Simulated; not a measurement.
CH3AlO, SMILES `O[C][AlH2]` (charge 0, multiplicity 3).

Cartesian coordinates (Å):
SMILES: O[C][AlH2]
```xyz
6

O      1.8598     0.2973    -0.0585
C      0.6679    -0.2364     0.0497
Al    -1.2011     0.0460    -0.0111
H      2.5576    -0.3583     0.0773
H     -1.7953     1.4858    -0.3093
H     -2.0888    -1.2345     0.2519
```
Charge 0, spin multiplicity 3.

Problem. Give the CASSCF energy and the corrected energy for frozen-core SC-NEVPT2@CASSCF(2e,2o)/cc-pVTZ // PBE0-D3(BJ)/def2-TZVP run with an electronic-structure code.

Solution. 
A triplet in a (2e,2o) space is a single configuration with both active orbitals singly occupied, so CASSCF equals ROHF here. The CASSCF energy comes out as -356.3445 Ha and the corrected energy comes out as -356.7812 Ha.
